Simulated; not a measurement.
The numbers below are computed, except where a source is named.
Pm10+, configuration [Kr] 4d10 4f3 5s1.5 5f0.5 (fractional occupations, a model configuration).

Code: a radial shooting solver on a logarithmic mesh with Libxc functionals. Model: non-relativistic Kohn-Sham, r2SCAN, spin-polarised, spherical densities, point nucleus; open shells are filled with parallel spins first (spin-orbit coupling, left out, can overturn this in heavy ions); meta-GGA in the generalised Kohn-Sham scheme; relativity is left out, which matters for an element this heavy.

Energy parts (Ry):
total: -19260.0782
kinetic: 19254.7220
electron-nucleus: -45037.9616
Hartree: 6953.8515
exchange-correlation: -430.6901

Orbitals (lengths in bohr, moments of r in powers of bohr):
orbital  occ.  eigenvalue (Ry)   <1/r>
1s up       1        -3145.942   60.46
1s down     1        -3145.939   60.46
2s up       1        -506.8325   14.02
2s down     1        -506.8306   14.02
2p up       3        -481.1701   14.03
2p down     3        -481.1679   14.03
3s up       1        -120.2870   5.260
3s down     1        -120.1365   5.264
3p up       3        -109.0145   5.187
3p down     3        -108.8747   5.192
3d up       5        -88.07913   5.069
3d down     5        -87.97477   5.074
4s up       1        -33.44148   2.244
4s down     1        -33.13831   2.241
4p up       3        -29.06215   2.153
4p down     3        -28.75627   2.150
4d up       5        -21.31516   1.963
4d down     5        -21.00148   1.961
5s up       1        -12.77069   1.019
5s down   0.5        -12.48351   1.012
4f up       3        -11.93934   1.595
4f down     0        -11.60518   1.595
5p up       0        -11.29213  0.9549
5p down     0        -11.00783  0.9501
6s up       0         -6.82038  0.5788
5f up     0.5         -6.16031  0.6750
6s down     0         -6.08903  0.6591
5f down     0         -5.58478  0.7501

The highest occupied level is 5f up at -83.815 eV. The configuration is held as typed, so some empty levels lie below it. Virial ratio -V/T = 2.00028.

The run behind this took 0.2 s of wall time on one thread (processor not recorded).
